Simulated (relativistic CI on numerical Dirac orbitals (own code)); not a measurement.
Forbidden lines of Lv39+

Computed by Dirac-Coulomb-Breit CI, KLI orbitals optimised for each configuration, model QED, unscaled Slater integrals (own radial code, finite nucleus).

Configuration list (outside the closed core [Kr] 4d10 4f14): 5s²5p⁶5d⁹, 5s²5p⁶5d⁸5f, 5s²5p⁵5d¹⁰, 5s²5p⁶5d⁸6s, 5s²5p⁶5d⁸5g, 5s²5p⁵5d⁹5f, 5s5p⁶5d¹⁰, 5s²5p⁶5d⁷5f6s, 5s²5p⁶5d⁸6p, 5s²5p⁵5d⁹5g, 5s5p⁶5d⁹5f, 5s²5p⁶5d⁷6s6p, 5s²5p⁶5d⁸6d, 5s²5p⁵5d⁹6s, 5s²5p⁶5d⁷6s², 5s²5p⁶5d⁶5f6s², 5s²5p⁶5d⁶5g6s², 5s²5p⁵5d⁷5f6s². Double excitations out of closed p, d and f shells are left out; levels of such configurations are missing from the list, as are those of other unlisted configurations, and high levels can miss mixing partners.

| λ vac (nm) | Lower | Upper | Type | A (s⁻¹) | E lower (eV) | E upper (eV) |
| --- | --- | --- | --- | --- | --- | --- |
| 4.4955 | 5s²5p⁶5d⁹ ²D5/2 [1] | 5s²5p⁶5d⁸6s ²F7/2 [45] | E2 | 1.62e+08 | 0.000 | 275.794 |
| 4.5402 | 5s²5p⁶5d⁹ ²D5/2 [1] | 5s²5p⁶5d⁸6s ⁴F9/2 [42] | E2 | 1.23e+07 | 0.000 | 273.079 |
| 5.3501 | 5s²5p⁶5d⁹ ²D5/2 [1] | 5s²5p⁶5d⁸5f ²G°9/2 [17] | M2 | 1.70e+05 | 0.000 | 231.743 |
| 22.793 | 5s²5p⁶5d⁸5f ⁴G°9/2 [7] | 5s²5p⁶5d⁸5f ²I°11/2 [46] | M1 | 3.87e+04 | 221.530 | 275.926 |
| 23.325 | 5s²5p⁶5d⁸5f ⁴H°11/2 [9] | 5s²5p⁶5d⁸5f ²I°11/2 [46] | M1 | 2.63e+05 | 222.770 | 275.926 |
| 24.296 | 5s²5p⁶5d⁸5f ⁴F°7/2 [5] | 5s²5p⁶5d⁸5f ²G°9/2 [38] | M1 | 5.96e+04 | 218.746 | 269.778 |
| 25.698 | 5s²5p⁶5d⁸5f ⁴G°9/2 [7] | 5s²5p⁶5d⁸5f ²G°9/2 [38] | M1 | 2.04e+05 | 221.530 | 269.778 |
| 25.802 | 5s²5p⁶5d⁸5f ⁴F°7/2 [5] | 5s²5p⁶5d⁸5f ⁴H°9/2 [35] | M1 | 7.34e+04 | 218.746 | 266.798 |
| 25.938 | 5s²5p⁶5d⁸5f ²I°13/2 [6] | 5s²5p⁶5d⁸5f ²K°13/2 [37] | M1 | 2.58e+05 | 220.765 | 268.566 |
| 26.438 | 5s²5p⁶5d⁹ ²D5/2 [1] | 5s²5p⁶5d⁹ ²D3/2 [2] | M1 | 8.63e+05 | 0.000 | 46.897 |
| 27.238 | 5s²5p⁶5d⁸5f ²I°13/2 [6] | 5s²5p⁶5d⁸5f ⁴I°11/2 [33] | M1 | 9.64e+05 | 220.765 | 266.283 |
| 27.389 | 5s²5p⁶5d⁸5f ⁴G°9/2 [7] | 5s²5p⁶5d⁸5f ⁴H°9/2 [35] | M1 | 1.15e+05 | 221.530 | 266.798 |
| 27.955 | 5s²5p⁶5d⁸5f ²G°9/2 [17] | 5s²5p⁶5d⁸5f ⁴F°9/2 [48] | M1 | 2.38e+05 | 231.743 | 276.095 |
| 28.161 | 5s²5p⁶5d⁸5f ⁴H°11/2 [9] | 5s²5p⁶5d⁸5f ⁴H°9/2 [35] | M1 | 7.94e+05 | 222.770 | 266.798 |
| 28.494 | 5s²5p⁶5d⁸5f ⁴H°11/2 [9] | 5s²5p⁶5d⁸5f ⁴I°11/2 [33] | M1 | 4.20e+04 | 222.770 | 266.283 |
| 28.802 | 5s²5p⁶5d⁸5f ²H°9/2 [12] | 5s²5p⁶5d⁸5f ²G°9/2 [38] | M1 | 2.49e+05 | 226.731 | 269.778 |
| 30.265 | 5s²5p⁶5d⁸5f ²H°11/2 [21] | 5s²5p⁶5d⁸5f ⁴F°9/2 [48] | M1 | 1.34e+05 | 235.129 | 276.095 |
| 30.944 | 5s²5p⁶5d⁸5f ²H°9/2 [12] | 5s²5p⁶5d⁸5f ⁴H°9/2 [35] | M1 | 6.16e+04 | 226.731 | 266.798 |
| 31.347 | 5s²5p⁶5d⁸5f ²H°9/2 [12] | 5s²5p⁶5d⁸5f ⁴I°11/2 [33] | M1 | 4.82e+04 | 226.731 | 266.283 |
| 43.561 | 5s²5p⁶5d⁸5f ²G°7/2 [28] | 5s²5p⁶5d⁸5f ⁴F°9/2 [48] | M1 | 1.48e+05 | 247.632 | 276.095 |

Terms are leading LS components. Brackets give the number of a level in order of energy, since labels repeat. The list gives strong lines, with weight on those to low levels, among the lowest 200 of 3147 levels, so that lines to higher ones, which can be the strongest, are missing. Levels whose partners in the same complex of configurations lie outside the list can be far off, and so can their lines. Rates are taken at the computed energies, electric ones in the length gauge.

At this charge energies of transitions that change n are usually good to better than 1 %, and those within a shell (Δn = 0) to a few per cent.

LS names give the leading component of a level, which can be under half, so a name can repeat, a term be missing and a line seem to break the LS rules.

The run behind this took 2.4 s of wall time on one thread of Arm Neoverse V2. The host was shared, so the time is rough.
